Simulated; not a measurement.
One change: `[CH3][Al]([CH3])[OH]` becomes `[CH3][Al]([NH2])[OH]`.

PBE0-D4/def2-TZVP geometries, multiplicity 1. Each molecule was computed in one conformer, which needn't be the lowest.

```
                                      property  `[CH3][Al]([CH3])[OH]`
           HOMO–LUMO gap (PBE/def2-TZVPP) / eV                    5.64
         HOMO energy (ωB97M-V/def2-TZVPP) / eV                   -9.86
           LUMO energy (B3LYP/def2-TZVPP) / eV                   -0.16
size of the dipole moment (PBE/def2-TZVPP) / D                    1.21
zero-point energy (PBE0-D4/def2-TZVP) / kJ/mol                   222.0
             LUMO energy (PBE/def2-TZVPP) / eV                   -0.69
```

Q: Give the same properties after the change, and the shifts. (Best estimate.)

A: the program gave:
```
                                      property  `[CH3][Al]([NH2])[OH]`  shift
           HOMO–LUMO gap (PBE/def2-TZVPP) / eV                    5.18  -0.46
         HOMO energy (ωB97M-V/def2-TZVPP) / eV                   -9.69   0.17
           LUMO energy (B3LYP/def2-TZVPP) / eV                   -0.19  -0.03
size of the dipole moment (PBE/def2-TZVPP) / D                    1.77   0.56
zero-point energy (PBE0-D4/def2-TZVP) / kJ/mol                   196.6  -25.4
             LUMO energy (PBE/def2-TZVPP) / eV                   -0.66   0.03
```

The zero-point energy changes by -25.4 kJ/mol with -3 modes. Dipoles are sizes alone; their direction can turn.

B3LYP here is the variant with VWN-RPA as its local correlation; programs differ in this.

Positive LUMOs are unbound, so they and the gaps depend on the basis.

Wall-clock times of runs on species here (10 to 11 atoms): PBE0-D4/def2-TZVPP single point (2 runs), 2.8 to 6.5 s each; B97M-V/def2-TZVPP single point (2 runs), 7 to 21 s each; wB97M-V/def2-TZVPP single point (2 runs), 11 to 25 s each; PBE0-D4/def2-TZVP relaxation (2 runs), 21 s to 1.9 min each; PBE0-D4/def2-TZVP vibrational analysis (2 runs), 2.2 to 4.7 min each. They ran on 2 threads (processor not recorded). The program was a development build.
